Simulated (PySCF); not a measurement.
C2H6N, SMILES C=[NH+]C, charge +1. Atoms are numbered in the order given.

```xyz
9

C     -0.2332     1.2312     0.0000
N      0.4105     0.1356     0.0000
C     -0.1673    -1.2145     0.0000
H     -1.3171     1.2177     0.0000
H      0.3052     2.1716     0.0000
H      1.4290     0.1801     0.0000
H      0.1816    -1.7385     0.8893
H     -1.2512    -1.1420     0.0000
H      0.1816    -1.7385    -0.8893
```
Charge +1, spin multiplicity 1.

Geometry optimised at B3LYP-D3(BJ)/def2-TZVP. The isomer is the one that the SMILES or the coordinates give; other isomers of the formula were not compared.

Method: CAM-B3LYP/def2-TZVPD (PySCF).

Mulliken values depend strongly on the basis, most of all with diffuse functions as here. ESP charges are fitted to the potential on shells at 1.4 to 2.0 van der Waals radii. Atomic charges (e):

```tsv
atom	ESP fit	meta-Löwdin	Mulliken	IAO
C1	-0.02	0.06	-0.09	0.01
N2	-0.03	-0.01	-0.05	-0.09
C3	-0.31	-0.23	-0.69	-0.32
H4	0.23	0.19	0.28	0.22
H5	0.21	0.19	0.31	0.23
H6	0.33	0.30	0.29	0.34
H7	0.19	0.17	0.33	0.21
H8	0.19	0.16	0.30	0.19
H9	0.19	0.17	0.33	0.21
```
